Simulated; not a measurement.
Reactions of CH9GeNSi (`N[CH2][GeH2][SiH3]`).

Computed with an electronic-structure code on PBE0-D4/def2-TZVP structures; ΔE is electronic, products minus reactants. CCSD(T)/CBS adds triple-zeta CCSD(T) − MP2 to the extrapolated MP2 energy (def2 sets, frozen cores). This one scheme is used for every species, atoms too. DFT in def2-TZVPP. Open shells (•) are unrestricted, without spin–orbit coupling. Spin–orbit coupling would lower the free atoms: a little for C, Si; clearly for Ge. Bonds to Ge are less sure, by a few kJ/mol each and by 10 to 20 or more in all where they break to atoms, as the def2 sets lack core-valence functions. Scalar relativity is left out up to krypton. Each species was taken in one conformer, which may not be the lowest. Close contacts that the SMILES don't draw, and that count in the energies: O···B 1.68 Å in `BCO`.

| reaction | r2SCAN-D4 (kJ/mol) |
| --- | --- |
| `N[CH2][GeH2][SiH3]` + `CCO` → `CCOCN` + `[SiH3][GeH3]` | 10 |
| `N[CH2][GeH2][SiH3]` + CH₄ → `[CH3][GeH2][CH2]N` + SiH₄ | 43 |
| `N[CH2][GeH2][SiH3]` + `O[SiH2]S` → `O[SiH2]S[SiH3]` + `N[CH2][GeH3]` | -41 |
| `N[CH2][GeH2][SiH3]` + `[GeH3][SiH2][GeH3]` → `[SiH3][GeH2][GeH2][SiH2][GeH3]` + CH₃NH₂ | -68 |
| `N[CH2][GeH2][SiH3]` + `OC1[SiH2]S1` → `[SiH3]OC1[SiH2]S1` + `N[CH2][GeH3]` | -55 |
| `N[CH2][GeH2][SiH3]` → `C[SiH2][NH][GeH3]` | -140 |
| `N[CH2][GeH2][SiH3]` + `C=C(S)Cl` → `C=C(Cl)S[SiH3]` + `N[CH2][GeH3]` | -34 |
| `N[CH2][GeH2][SiH3]` → `C[N]([SiH3])[GeH3]` | -50 |
| `N[CH2][GeH2][SiH3]` + `BCO` → `BCO[SiH3]` + `N[CH2][GeH3]` | -57 |
| `N[CH2][GeH2][SiH3]` → C• + Ge• + 9 H• + N• + Si• | 4068 |

Give the CCSD(T)/CBS values in the same order. (Best estimate.)

The program gave: 19, 36, -42, -69, -60, -143, -36, -56, -65, 4089 kJ/mol.

Largest T1 diagnostic: 0.014, for `[SiH3]OC1[SiH2]S1`.

Wall times of runs on species here (5 to 17 atoms): PBE0-D4/def2-TZVPP single point (21 runs), 0.25 to 20 s each on 2 to 4 threads, plus one NVIDIA H100 GPU for one of the runs; PBE0-D4/def2-TZVP vibrational analysis (14 runs), 1.7 s to 9.5 min each on 2 to 4 threads. They ran on various AMD EPYC, Arm Neoverse and Intel Xeon processors (where recorded). Some hosts and some GPUs were shared, and the program was a development build.
